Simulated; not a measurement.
Constitutional and geometric isomers with formula C2H6OSi. Gas-phase values, no solvent. One relaxed conformer stands for each flexible species; it need not be the lowest. Strings in code marks are SMILES.

Quantity: electronic energy of isomers of C2H6OSi relative to `C[Si](C)=O`, in kcal/mol. The restricted reference of `COC=[SiH2]` and `CC(O)=[SiH2]` is unstable towards unrestricted orbitals.

A: `C[C@@H]1O[SiH2]1`
B: `C=C[SiH2]O` (C–C–Si–O torsion -7°, C–Si–O–H torsion -69°)
C: `C=CO[SiH3]` (C–C–O–Si torsion 180°)
D: `O=CC[SiH3]` (O–C–C–Si torsion 97°)
E: `CC(O)=[SiH2]` (Si–C–O–H torsion 17°)
F: `COC=[SiH2]` (C–O–C–Si torsion 0°)

Question: Rank these by electronic energy of isomers of C2H6OSi relative to `C[Si](C)=O` (lowest first), as frozen-core CCSD(T)/cc-pVTZ // B3LYP-D3(BJ)/def2-TZVP gives it.

Answer: B (5.60 kcal/mol), C (21.7 kcal/mol), D (30.0 kcal/mol), A (34.4 kcal/mol), E (61.5 kcal/mol), F (73.1 kcal/mol)
